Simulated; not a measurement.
Correlation energies from several functionals, in hartree. Species: Ho44+ [Ar] 3d5; Cl10+ [He] 2s2 2p3. All-electron calculation, non-relativistic Kohn-Sham, r2SCAN, spin-polarised, spherical densities, point nucleus; meta-GGA in the generalised Kohn-Sham scheme. Program: a radial shooting solver on a logarithmic mesh with Libxc functionals. Every spin shell is full or empty, so the densities are truly spherical. Functionals are evaluated on that one density, not self-consistently.

\begin{tabular}{lrr}
functional & Ho44+ & Cl10+ \\ \hline
PW92 & -2.8413 & -0.62295 \\
VWN5 & -2.8509 & -0.62615 \\
LYP & -1.2185 & -0.25769 \\
P86 & -1.6624 & -0.27667 \\
PW91 & -1.4098 & -0.25492 \\
AM05 & -2.6269 & -0.55834 \\
SCAN & -1.2156 & -0.22028 \\
r2SCAN & -1.2274 & -0.22225 \\
B95 & -1.7942 & -0.29065 \\
Tao-Mo & -1.1639 & -0.18879 \\
\end{tabular}

Of two timed runs behind this, the shorter took 0.14 s of wall time and the longer 0.19 s, on one thread of Arm Neoverse N1. The hosts were shared, so the times are rough.
